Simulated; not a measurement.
Harmonic frequencies (cm⁻¹) at PBE0-D4/def2-TZVP from the program: 47, 138, 161, 274, 363, 407, 561, 671, 713, 782, 861, 904, 931, 966, 996, 1046, 1106, 1228, 1313, 2250, 2265, 2596, 2689, 3040.

Each molecule was computed in one conformer, which needn't be the lowest.

Which molecule is it?
A. `CB1C[Se]1`
B. `B[C@]1(Cl)C[C@H]1Cl`
C. `C/C(Cl)=C\O`
D. `BC(F)[SiH2]F`

D.

Wall times of runs on species here: PBE0-D4/def2-TZVP vibrational analysis (4 runs), 58 s to 4.9 min each. They ran on 2 to 4 threads of various AMD EPYC, Arm Neoverse and Intel Xeon processors (where recorded). Some shared hosts; development build.
